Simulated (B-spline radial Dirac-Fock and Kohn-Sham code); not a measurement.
Li: input and output of one calculation

ΔSCF core binding energies without Breit or QED terms, calculated with a radial atomic solver. Keys: rel is the Hamiltonian (dirac, or spin-free x2c and nr, where L3 and M5 stand for the whole 2p and 3d shells), method is hf or an exchange,correlation pair (spin-unpolarised, also for the hole states), nuc the nuclear model, radius_factor scales its radius, rmax is the box in bohr, h the logarithmic mesh step, order the B-spline order, points the quadrature points per cell, c_factor scales the speed of light, and damp, ndamp, maxit and tol steer the iteration. The run stops when the commutator error falls below 10·tol·max(1, Z/10), or the numerical noise floor, and the energy has settled to about 1e-8 Ha; the virial ratio is −V/T.

Input (task.json):

```json
{"items": [{"Z": 3, "q": 0, "cfg": [[1, 0, 2], [2, 0, 1]], "A": 7, "rrms": 2.444, "do": "settings", "holes": ["K", "L3", "M5"],
  "settings": [{"rel": "dirac", "method": "wc,pbe", "nuc": "fermi", "radius_factor": 1.0, "rmax": 30.0, "h": 0.3, "order": 6, "points": 10, "c_factor": 1.0, "maxit": 60, "damp": 0.5, "ndamp": 3, "tol": 1e-08}]}]}
```

Command: `python xray2_run.py task.json out`

Ground-state iterations:

```
iter   energy (Ha)        error
   1       -7.29694570  1.10e-01
   2       -7.40763533  3.60e-02
   3       -7.41378282  1.39e-02
   4       -7.41468685  5.34e-03
   5       -7.41482843  1.21e-03
   6       -7.41483788  2.70e-05
   7       -7.41483788  1.43e-06
   8       -7.41483788  1.17e-07
```

The ground state converged in 8 iterations, with total energy -7.41484 Ha, virial ratio 2.00649 and highest orbital energy -2.82 eV. Holes are computed only in closed shells, and unreliable hole states are left out.
